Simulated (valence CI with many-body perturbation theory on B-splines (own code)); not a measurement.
# Mc101+: E2, M1, M2 decay

Calculated by relativistic CI+MBPT: four valence electrons over a frozen Dirac-Fock core [Ne], a basis of 11 s, 11 p, 9 d, 7 f, 5 g, 2 h, 1 i functions for each j, with the one-electron correlation potential Σ1, the two-electron term Σ2, the three-electron term Σ3, Breit, model QED; selected CI, second order for the rest (own B-spline code, finite nucleus).

No measured spectrum was set against this ion. As an estimate, large intervals hold to a few tenths of a per cent, small ones and those within an open d or f shell to about a per cent. The start configuration was taken from a lighter ion of the sequence.

Lines 1 to 38 of 38 in falling wavelength, among levels below 8657.1 eV, chosen from the decays that carry over 1 % of a level's rate. Wavelengths and rates use the calculated energies. Electric multipoles are in the length gauge, E1 and E2 with the static RPA response of the core. Weak lines are less certain than strong ones. Lines between different terms over intervals too small for the method are left out, as are lines whose strength nearly cancels. The highest levels of a list are the least certain.

Levels are named by their leading jj configuration (3d3/2^4 stands for four electrons in 3d with j = 3/2), which in mixed levels can hold well under half, so a name can repeat and another be missing. Letters in brackets count levels of one name in rising energy.

| λ vac (Å) | Upper | Lower | Type | A (s⁻¹) | Branch % |
| --- | --- | --- | --- | --- | --- |
| 20.37 | (3s 3p1/2 3p3/2 3d5/2) J=5 | (3s 3p1/2 3p3/2 3d3/2) J=4 | M1 | 1.30e+09 | 1.6 |
| 3.630 | (3s 3p1/2 3p3/2 3d5/2) J=4 [a] | (3s 3p1/2^2 3d5/2) J=3 | M1 | 1.71e+11 | 11.5 |
| 3.604 | (3s 3p1/2 3p3/2 3d5/2) J=3 [a] | (3s 3p1/2^2 3d5/2) J=2 | M1 | 7.32e+10 | 1.1 |
| 3.603 | (3s 3p1/2 3p3/2 3d3/2) J=3 [a] | (3s 3p1/2^2 3d3/2) J=2 | M1 | 8.87e+10 | 1.2 |
| 3.601 | (3s 3p1/2 3p3/2 3d3/2) J=0 | (3s 3p1/2^2 3d3/2) J=1 | M1 | 1.75e+11 | 7.1 |
| 3.598 | (3s 3p1/2 3p3/2 3d3/2) J=1 [a] | (3s 3p1/2^2 3d3/2) J=1 | M1 | 1.65e+11 | 2.7 |
| 3.591 | (3s 3p1/2 3p3/2 3d5/2) J=5 | (3s 3p1/2^2 3d5/2) J=3 | E2 | 3.46e+10 | 41.7 |
| 3.578 | (3s 3p1/2 3p3/2 3d5/2) J=1 [a] | (3s 3p1/2^2 3d5/2) J=2 | M1 | 1.56e+11 | 2.0 |
| 3.575 | (3s 3p1/2 3p3/2 3d5/2) J=3 [a] | (3s 3p1/2^2 3d5/2) J=3 | M1 | 1.15e+11 | 1.7 |
| 3.571 | (3s 3p1/2 3p3/2 3d3/2) J=4 | (3s 3p1/2^2 3d3/2) J=2 | E2 | 3.81e+10 | 8.4 |
| 3.570 | (3s^2 3p3/2 3d5/2) J=4 | (3s^2 3p1/2 3d5/2) J=3 | M1 | 1.61e+11 | 43.6 |
| 3.570 | (3s^2 3p3/2 3d5/2) J=4 | (3s^2 3p1/2 3d5/2) J=3 | E2 | 1.44e+10 | 3.9 |
| 3.564 | (3s^2 3p3/2 3d5/2) J=4 | (3s^2 3p1/2 3d5/2) J=2 | E2 | 2.72e+10 | 7.4 |
| 3.558 | (3s^2 3p1/2 3p3/2) J=1 | (3s^2 3p1/2^2) J=0 | M1 | 2.12e+11 | 100.0 |
| 3.549 | (3s^2 3p3/2 3d5/2) J=2 | (3s^2 3p1/2 3d5/2) J=3 | M1 | 3.56e+10 | 1.0 |
| 3.549 | (3s^2 3p3/2 3d5/2) J=2 | (3s^2 3p1/2 3d5/2) J=3 | E2 | 3.54e+10 | 1.0 |
| 3.545 | (3s^2 3p1/2 3p3/2) J=2 | (3s^2 3p1/2^2) J=0 | E2 | 3.54e+10 | 100.0 |
| 3.544 | (3s^2 3p3/2 3d5/2) J=2 | (3s^2 3p1/2 3d5/2) J=2 | M1 | 1.25e+11 | 3.7 |
| 3.537 | (3s^2 3p3/2^2) J=2 | (3s^2 3p1/2 3p3/2) J=2 | M1 | 1.61e+11 | 17.9 |
| 3.537 | (3s^2 3p3/2^2) J=2 | (3s^2 3p1/2 3p3/2) J=2 | E2 | 6.22e+10 | 6.9 |
| 3.524 | (3s^2 3p3/2^2) J=2 | (3s^2 3p1/2 3p3/2) J=1 | M1 | 1.61e+11 | 17.9 |
| 3.524 | (3s^2 3p3/2^2) J=2 | (3s^2 3p1/2 3p3/2) J=1 | E2 | 2.67e+10 | 3.0 |
| 3.518 | (3s^2 3p3/2 3d5/2) J=3 | (3s^2 3p1/2 3d5/2) J=3 | M1 | 8.86e+10 | 1.2 |
| 3.501 | (3s^2 3p3/2^2) J=0 | (3s^2 3p1/2 3p3/2) J=2 | E2 | 9.16e+10 | 12.2 |
| 3.492 | (3s^2 3p3/2 3d5/2) J=1 | (3s^2 3p1/2 3d5/2) J=2 | M1 | 1.63e+11 | 3.0 |
| 3.489 | (3s^2 3p3/2^2) J=0 | (3s^2 3p1/2 3p3/2) J=1 | M1 | 3.30e+11 | 44.0 |
| 3.278 | (3s 3p1/2 3p3/2 3d5/2) J=5 | (3s^2 3p1/2 3d5/2) J=3 | M2 | 1.59e+09 | 1.9 |
| 3.247 | (3s 3p1/2^2 3p3/2) J=2 | (3s^2 3p1/2^2) J=0 | M2 | 1.64e+09 | 2.1 |
| 2.950 | (3s 3p1/2 3p3/2 3d3/2) J=4 | (3s^2 3p1/2 3p3/2) J=2 | E2 | 6.67e+10 | 14.8 |
| 2.932 | (3s 3p1/2^2 3d3/2) J=2 | (3s^2 3p1/2^2) J=0 | E2 | 8.29e+10 | 37.6 |
| 2.926 | (3p1/2^2 3d3/2^2) J=2 | (3s 3p1/2^2 3d3/2) J=2 | E2 | 1.57e+11 | 13.4 |
| 2.916 | (3p1/2^2 3d3/2^2) J=2 | (3s 3p1/2^2 3d3/2) J=1 | E2 | 7.08e+10 | 6.0 |
| 2.893 | (3p1/2^2 3d3/2^2) J=0 | (3s 3p1/2^2 3d3/2) J=2 | E2 | 2.39e+11 | 25.4 |
| 2.562 | (3s 3p1/2 3p3/2 3d5/2) J=3 [a] | (3s^2 3p1/2 3p3/2) J=1 | E2 | 1.01e+11 | 1.5 |
| 2.554 | (3s 3p1/2 3p3/2 3d5/2) J=4 [b] | (3s^2 3p1/2 3p3/2) J=2 | E2 | 1.99e+11 | 1.2 |
| 2.549 | (3s 3p1/2 3p3/2 3d5/2) J=1 [a] | (3s^2 3p1/2 3p3/2) J=1 | E2 | 2.16e+11 | 2.8 |
| 2.538 | (3s 3p1/2^2 3d5/2) J=2 | (3s^2 3p1/2^2) J=0 | E2 | 2.87e+11 | 7.0 |
| 2.528 | (3s 3p1/2 3p3/2 3d5/2) J=0 | (3s^2 3p1/2 3p3/2) J=2 | E2 | 2.82e+11 | 2.3 |

Time and hardware: the run behind this took 3.2 min of wall time on one thread of Arm Neoverse V2. The host was shared with other jobs, which can slow a run.
